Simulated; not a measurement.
Ionisation ladder of americium, from Am XLIII to Am LIV. Each ion is in the ground configuration listed by NIST, and IE = E(next ion) - E(this ion). All-electron calculation, Dirac Kohn-Sham, PBE, spin-unpolarised, spherical densities, finite nucleus; open shells are shared between the two j in proportion to 2j + 1; Fermi nuclear charge, rms radius 5.9048 fm. Program: a radial shooting solver on a logarithmic mesh with Libxc functionals.

species    configuration  E (hartree)  IE, Delta-SCF (eV)  -e(HOMO) (eV)   HOMO  <r> HOMO (bohr)  IE, NIST (eV)    kind  error (eV)
Am XLIII   [Kr] 4d10 4f7  -29454.5350              2015.2         1970.3  4f7/2            0.300           1980  theory       +35.2
Am XLIV    [Kr] 4d10 4f6  -29380.4770              2090.8         2045.2  4f7/2            0.297           2070  theory       +20.8
Am XLV     [Kr] 4d10 4f5  -29303.6409              2167.4         2121.2  4f7/2            0.294           2160  theory        +7.4
Am XLVI    [Kr] 4d10 4f4  -29223.9892              2245.1         2198.1  4f7/2            0.292           2240  theory        +5.1
Am XLVII   [Kr] 4d10 4f3  -29141.4848              2323.7         2276.1  4f7/2            0.289           2320  theory        +3.7
Am XLVIII  [Kr] 4d10 4f2  -29056.0909              2403.3         2355.0  4f7/2            0.286           2410  theory        -6.7
Am XLIX    [Kr] 4d10 4f1  -28967.7710              2483.9         2434.9  4f7/2            0.284           2480  theory        +3.9
Am L           [Kr] 4d10  -28876.4891              2903.1         2839.2  4d5/2            0.307           2874  theory       +29.1
Am LI           [Kr] 4d9  -28769.8012              2978.7         2914.2  4d5/2            0.305           2946  theory       +32.7
Am LII          [Kr] 4d8  -28660.3352              3054.9         2989.7  4d5/2            0.303           3021  theory       +33.9
Am LIII         [Kr] 4d7  -28548.0697              3131.6         3065.8  4d5/2            0.302           3101  theory       +30.6
Am LIV          [Kr] 4d6  -28432.9840              3208.9         3142.5  4d5/2            0.300           3178  theory       +30.9

Reference values: NIST Atomic Spectra Database (exp. = measured, semi-emp. = semi-empirical, theory = theoretical value adopted there). The ionisation energy per charge of the ion left behind rises most, in proportion, at Am L ([Kr] 4d10), from 50.692 to 58.062 eV. Spin polarisation and multiplet splitting are left out, so open shells lie too high by an amount that depends on their filling. Sharing an open shell by 2j + 1 raises it above the true ground level by a part of the spin-orbit splitting, which enters the differences from NIST.

Beside tabulated values, note that spin-unpolarised runs miss the spin-polarisation part of the exchange energy of open shells.

Cost: 13 timed runs behind this took 0.09 to 4.2 s of wall time each (median 0.11 s), on one thread (processor not recorded).
